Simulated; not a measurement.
A structure relaxed at B3LYP-D4/def2-SVP, charge 0, singlet:

```xyz
19

Zr    0.2311    0.7809    1.9857
N     0.3027   -0.0037    0.1200
C     0.9154   -1.3111   -0.1289
C    -0.0786   -2.4179   -0.4892
C    -0.2128    0.6713   -1.0668
C    -0.7653    2.0593   -0.7468
H     1.4730   -1.6159    0.7737
H     1.6711   -1.2115   -0.9337
H    -0.8178   -2.5553    0.3171
H    -0.6268   -2.1941   -1.4179
H     0.4487   -3.3742   -0.6376
H     0.5970    0.7603   -1.8195
H    -1.0101    0.0685   -1.5420
H    -1.6106    2.0044   -0.0395
H     0.0113    2.7157   -0.3191
H    -1.1393    2.5482   -1.6586
F    -1.6011    1.1617    2.4396
F     1.2009    2.4445    2.0153
F     1.0110   -0.5312    3.1479
```

Question: Give its formula.

Answer: C4H10F3NZr.

Question: Summarise the bond lengths by kind (pairs closer than 1.2 times the sum of covalent radii, bridged metal pairs left out).

Answer: 3 × F–Zr 1.92 to 1.93 Å; 2 × C–N 1.46 to 1.47 Å; 2 × C–C 1.53 Å; 1 × N–Zr 2.03 Å; 10 × C–H 1.10 to 1.11 Å. The metal has 4 neighbours: N 2.03 Å, F 1.93 Å, F 1.93 Å, F 1.92 Å.

In the def2 sets Zr takes a core potential; there is no spin–orbit coupling.

Cost: the B3LYP-D4/def2-SVP relaxation behind this (19 atoms in its input) needed 69 s on 4 threads of Arm Neoverse V2. Command: `dft run in.yaml --threads 4 --pin off --events-out ev --progress --plain --max-ram 4787MiB`. The host was shared with other jobs. The program was a development build.
